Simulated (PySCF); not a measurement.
# How exact exchange moves a shielding

Molecule: SMILES [BH3-][N+]#CCC#N, C₃H₅BN₂.

Numbering as in the mapped SMILES `[BH3-:1][N+:2]#[C:3][CH2:4][C:5]#[N:6]`. Each H is labelled by its parent atom.

GIAO shieldings (ppm, equivalent atoms averaged) in PySCF 2.14 on the PBE0-D3(BJ)/def2-SVP geometry, basis pcSseg-2, gas phase, non-relativistic:

| functional | exact exchange (%) | σ(B1) | σ(C4) |
| --- | --- | --- | --- |
| BLYP | 0 | 130.4 | 165.7 |
| BP86 | 0 | 133.0 | 169.1 |
| PBE | 0 | 133.0 | 169.6 |
| B3LYP | 20 | 132.8 | 170.7 |
| mPW1PW91 | 25 | 135.4 | 174.4 |
| BHandHLYP | 50 | 136.0 | 177.0 |
| HF | 100 | 141.3 | 186.2 |

**Question.** Fit each shielding as a line in the percentage of exact exchange.

**Answer.** σ(B1) = 132.0 + 0.09 x (rms 1.0 ppm); σ(C4) = 168.2 + 0.18 x (rms 1.4 ppm). The functionals also differ in their semilocal parts, which the line can't hold; Hartree–Fock has no correlation at all.

**Question.** What does the line predict for PBE0 (25 %), and what does the run give?

**Answer.** σ(B1): 134.2 predicted, 135.8 computed; σ(C4): 172.7 predicted, 175.2 computed ppm.

Cost: 8 timed runs behind this (inputs of 11 atoms) took 14 to 38 s of wall time each (median 27 s), on one thread of Arm Neoverse V2 (where recorded). Of these: HF/pcSseg-2 NMR shielding, 14 s; BP86/pcSseg-2 NMR shielding, 38 s. This isn't a like-for-like benchmark. Some hosts were shared with other jobs, which can slow a run.
